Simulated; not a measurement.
`C#[C][Hf]([F])([F])[C]#C` + H–F → `C#[C][Hf]([F])([F])[F]` + `C#C`  (ligand exchange at the Hf–C bond)

Isolated molecules relaxed with PBE0-D4/def2-TZVP; ΔE leaves out vibrations. CCSD(T)/CBS is the MP2 limit (def2-TZVPP, def2-QZVPP) plus CCSD(T) − MP2 in def2-TZVPP, frozen cores. This one scheme is used for every species. Functionals use def2-TZVPP. Elements past krypton have def2 core potentials. For Hf outer-core shells are correlated without core-valence functions, which leaves a few kJ/mol of doubt a bond.

`C#[C][Hf]([F])([F])[C]#C`:

Cartesian coordinates in Å:
```
C 0.152 -0.362 2.876
C -0.013 0.130 1.778
Hf -0.302 0.990 -0.195
F 0.870 2.457 -0.417
F -2.097 1.560 -0.373
C 0.129 -0.512 -1.703
C 0.374 -1.360 -2.537
H 0.298 -0.797 3.840
H 0.589 -2.107 -3.269
```

H–F:

Cartesian coordinates in Å:
```
F -0.327 0.056 0.319
H 0.327 -0.056 -0.319
```

`C#[C][Hf]([F])([F])[F]`:

```xyz
7

C     1.015    0.430    1.928
C     0.460    0.196    0.874
Hf   -0.533   -0.225   -1.011
F     0.331    0.739   -2.394
F    -2.346    0.309   -0.888
F    -0.432   -2.084   -1.362
H     1.503    0.636    2.854
```

`C#C`:

```xyz
4

C    -0.317   -0.474    0.180
C     0.317    0.474   -0.180
H    -0.882   -1.318    0.501
H     0.882    1.318   -0.501
```

CCSD(T)/CBS gives -1.50 eV.

Problem. Another level gave -1.60 eV. Which?
A. MP2/def2-TZVPP
B. LDA (SPW92)/def2-TZVPP
C. PBE-QIDH/def2-TZVPP
D. CAM-B3LYP-D4/def2-TZVPP

Solution. B. LDA (SPW92) -1.60, CAM-B3LYP-D4 -1.69, PBE-QIDH -1.52, MP2/def2-TZVPP -1.45 eV.

Largest T1 diagnostic among the species: 0.016.

At CCSD(T), def2-SVP lies −0.23 eV from the extrapolated value and def2-TZVPP +0.02 eV. The D4 term adds +0.05 eV with B3LYP and +0.03 eV with PBE0; it sums over pairs of atoms, weighted by their polarisabilities, and B3LYP, whose exchange is more repulsive, gets the larger term. From r2SCAN to r2SCAN0 (25 % exact exchange), in def2-TZVPP and without D4, ΔE moves by +0.03 eV.

B3LYP here is the variant with VWN-RPA as its local correlation; programs differ in this.

CCSD(T)/CBS has its own doubt, a few kJ/mol and more with outer-core shells, so smaller differences from it don't rank the levels.

Wall times of runs on species here (2 to 9 atoms): PBE0-D4/def2-TZVPP single point (4 runs), 0.15 to 2.7 s each on 2 to 8 threads; B3LYP-D4/def2-TZVPP single point (4 runs), 0.25 to 3.9 s each on 2 to 8 threads; CCSD(T)/def2-QZVPP single point (2 runs), 0.75 to 10 s each on 2 threads; PBE0-D4/def2-TZVP relaxation (4 runs), 0.76 to 23 s each on 2 to 8 threads; MP2/def2-QZVPP single point (2 runs), 13 s each on 4 to 8 threads; CCSD(T)/def2-TZVPP single point (4 runs), 0.25 s to 4.5 min each on 2 to 8 threads. They ran on Arm Neoverse V1 or Arm Neoverse V2 (where recorded). Some hosts were shared, so the times are rough. The program was a development build.
